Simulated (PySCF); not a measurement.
PySCF input (MN15/def2-TZVPD):

```python
from pyscf import gto, scf, dft

mol = gto.M(
    atom='''
    K    -0.00000000   -0.00000000   -0.89756538
    O     0.00000000    0.00000000    1.78623276
    H     0.00000000    0.00000000    2.76388022
    ''',
    basis='def2-tzvpd',
    charge=1,
    spin=1,
    symmetry='C2v',
    verbose=4,
)

mf = dft.UKS(mol, xc='mn15').density_fit(auxbasis='def2-universal-jkfit')
mf.grids.level = 4
mf.conv_tol = 1e-9
mf.max_cycle = 100
mf.max_memory = 1500
mf.kernel()
if not mf.converged:
    mf = mf.newton()
    mf.kernel(mf.make_rdm1())
mf.analyze()
```

End of the output:

```
Extra cycle  E= -675.381514125577  delta_E= -3.07e-12  |g|= 1.4e-06  |ddm|= 5.03e-06
converged SCF energy = -675.381514125577  <S^2> = 0.75175161  2S+1 = 2.0017508
**** SCF Summaries ****
Total Energy =                        -675.381514125577382
Nuclear Repulsion Energy =              37.046780137776338
One-electron Energy =                 -996.990397273675171
Two-electron Energy =                  284.562103010321493
Two-electron Coulomb Energy =          326.639330639847401
DFT Exchange-Correlation Energy =      -42.077227629525886
HOMO-LUMO gap [eV] =                     6.915172784933306
Wave-function symmetry = B2
alpha occupancy for each irrep:     A1   A2   B1   B2
                                     8    0    3    3
beta  occupancy for each irrep:     A1   A2   B1   B2
                                     8    0    3    2
**** MO energy ****
alpha MO #1 (A1 #1), energy= -128.633804930159 occ= 1
alpha MO #2 (A1 #2), energy= -19.0766320977867 occ= 1
alpha MO #3 (A1 #3), energy= -13.0125660367114 occ= 1
alpha MO #4 (B2 #1), energy= -10.6789717367614 occ= 1
alpha MO #5 (B1 #1), energy= -10.6789128469273 occ= 1
alpha MO #6 (A1 #4), energy= -10.6785321189103 occ= 1
alpha MO #7 (A1 #5), energy= -1.60452365621656 occ= 1
alpha MO #8 (A1 #6), energy= -1.24263052957242 occ= 1
alpha MO #9 (B2 #2), energy= -0.997053997545624 occ= 1
alpha MO #10 (B1 #2), energy= -0.996692204338689 occ= 1
alpha MO #11 (A1 #7), energy= -0.995604056410308 occ= 1
alpha MO #12 (A1 #8), energy= -0.725125900437945 occ= 1
alpha MO #13 (B2 #3), energy= -0.645265823828661 occ= 1
alpha MO #14 (B1 #3), energy= -0.59430286173482 occ= 1
alpha MO #15 (A1 #9), energy= -0.14148496720405 occ= 0
alpha MO #16 (A1 #10), energy= -0.0934120198305622 occ= 0
alpha MO #17 (B2 #4), energy= -0.0857181336464912 occ= 0
alpha MO #18 (B1 #4), energy= -0.0841983887227213 occ= 0
alpha MO #19 (A1 #11), energy= -0.053956077155438 occ= 0
alpha MO #20 (A1 #12), energy= -0.0448741029190725 occ= 0
alpha MO #21 (B2 #5), energy= -0.02609672656875 occ= 0
alpha MO #22 (A1 #13), energy= -0.0222031457680233 occ= 0
alpha MO #23 (A2 #1), energy= -0.0221722023929527 occ= 0
alpha MO #24 (B1 #5), energy= -0.0219440398412186 occ= 0
alpha MO #25 (B2 #6), energy= -0.017351290957456 occ= 0
alpha MO #26 (A1 #14), energy= -0.0161592060032323 occ= 0
alpha MO #27 (B1 #6), energy= -0.0160298050926844 occ= 0
alpha MO #28 (A1 #15), energy= 0.0298530156771406 occ= 0
alpha MO #29 (B2 #7), energy= 0.0324023719052366 occ= 0
alpha MO #30 (B1 #7), energy= 0.0374712520162408 occ= 0
alpha MO #31 (A1 #16), energy= 0.0814495630641616 occ= 0
alpha MO #32 (A1 #17), energy= 0.135796615098654 occ= 0
alpha MO #33 (A2 #2), energy= 0.135805262286087 occ= 0
alpha MO #34 (B2 #8), energy= 0.144021569559004 occ= 0
alpha MO #35 (B1 #8), energy= 0.145543123174608 occ= 0
alpha MO #36 (A1 #18), energy= 0.150971295556961 occ= 0
alpha MO #37 (A1 #19), energy= 0.162847271827462 occ= 0
alpha MO #38 (B2 #9), energy= 0.19267495865792 occ= 0
alpha MO #39 (B1 #9), energy= 0.19754963623519 occ= 0
alpha MO #40 (A1 #20), energy= 0.217445705066673 occ= 0
alpha MO #41 (A1 #21), energy= 0.254245681672742 occ= 0
alpha MO #42 (A2 #3), energy= 0.25428352380087 occ= 0
alpha MO #43 (A1 #22), energy= 0.317465326298127 occ= 0
alpha MO #44 (B2 #10), energy= 0.349828921744042 occ= 0
alpha MO #45 (B1 #10), energy= 0.36011092032826 occ= 0
alpha MO #46 (B2 #11), energy= 0.486613458095075 occ= 0
alpha MO #47 (B1 #11), energy= 0.502973090444658 occ= 0
alpha MO #48 (A1 #23), energy= 0.55680754985849 occ= 0
alpha MO #49 (B2 #12), energy= 0.560278486572922 occ= 0
alpha MO #50 (B1 #12), energy= 0.568523308912686 occ= 0
alpha MO #51 (A1 #24), energy= 0.631898605244587 occ= 0
alpha MO #52 (A1 #25), energy= 0.690219077005246 occ= 0
alpha MO #53 (A1 #26), energy= 0.850546274072471 occ= 0
alpha MO #54 (A2 #4), energy= 0.976103713518148 occ= 0
alpha MO #55 (A1 #27), energy= 0.976105016217623 occ= 0
alpha MO #56 (B2 #13), energy= 1.02730330766913 occ= 0
alpha MO #57 (B1 #13), energy= 1.0283899966275 occ= 0
alpha MO #58 (A1 #28), energy= 1.06773369714333 occ= 0
alpha MO #59 (A1 #29), energy= 1.2289853547546 occ= 0
alpha MO #60 (B2 #14), energy= 1.4362574716529 occ= 0
alpha MO #61 (B1 #14), energy= 1.46270855340956 occ= 0
alpha MO #62 (A1 #30), energy= 1.49756658541256 occ= 0
alpha MO #63 (A2 #5), energy= 1.50419014958152 occ= 0
alpha MO #64 (A1 #31), energy= 1.6067788392466 occ= 0
alpha MO #65 (B2 #15), energy= 1.90655948821037 occ= 0
alpha MO #66 (B1 #15), energy= 1.94036835424102 occ= 0
alpha MO #67 (A1 #32), energy= 2.39936792648486 occ= 0
alpha MO #68 (B2 #16), energy= 2.4273699253821 occ= 0
alpha MO #69 (B1 #16), energy= 2.52495507174084 occ= 0
alpha MO #70 (A1 #33), energy= 2.65145217732555 occ= 0
alpha MO #71 (A1 #34), energy= 2.9109826365125 occ= 0
alpha MO #72 (A1 #35), energy= 3.56401005291931 occ= 0
alpha MO #73 (A1 #36), energy= 4.77928973802788 occ= 0
alpha MO #74 (A2 #6), energy= 4.78138490280134 occ= 0
alpha MO #75 (B2 #17), energy= 4.78416581138267 occ= 0
alpha MO #76 (B1 #17), energy= 4.78656966539367 occ= 0
alpha MO #77 (B2 #18), energy= 5.0571626164154 occ= 0
alpha MO #78 (B1 #18), energy= 5.14013669998278 occ= 0
alpha MO #79 (A1 #37), energy= 5.80674271818293 occ= 0
alpha MO #80 (A2 #7), energy= 5.95162159708518 occ= 0
alpha MO #81 (A1 #38), energy= 5.96098977455786 occ= 0
alpha MO #82 (B2 #19), energy= 6.04682501894886 occ= 0
alpha MO #83 (B1 #19), energy= 6.15183700370755 occ= 0
alpha MO #84 (A1 #39), energy= 6.60338256614677 occ= 0
alpha MO #85 (A1 #40), energy= 41.511281650643 occ= 0
beta  MO #1 (A1 #1), energy= -128.633804058311 occ= 1
beta  MO #2 (A1 #2), energy= -19.0622960120801 occ= 1
beta  MO #3 (A1 #3), energy= -13.0125626609156 occ= 1
beta  MO #4 (B2 #1), energy= -10.6789667978639 occ= 1
beta  MO #5 (B1 #1), energy= -10.6789116523363 occ= 1
beta  MO #6 (A1 #4), energy= -10.6785284609558 occ= 1
beta  MO #7 (A1 #5), energy= -1.60453759325668 occ= 1
beta  MO #8 (A1 #6), energy= -1.1769255777501 occ= 1
beta  MO #9 (B2 #2), energy= -0.997009951795722 occ= 1
beta  MO #10 (B1 #2), energy= -0.996701701587342 occ= 1
beta  MO #11 (A1 #7), energy= -0.99544559612459 occ= 1
beta  MO #12 (A1 #8), energy= -0.694363710408787 occ= 1
beta  MO #13 (B1 #3), energy= -0.564478734932366 occ= 1
beta  MO #14 (B2 #3), energy= -0.310350820248022 occ= 0
beta  MO #15 (A1 #9), energy= -0.140375286818312 occ= 0
beta  MO #16 (A1 #10), energy= -0.0907411560742821 occ= 0
beta  MO #17 (B1 #4), energy= -0.0839719992934693 occ= 0
```
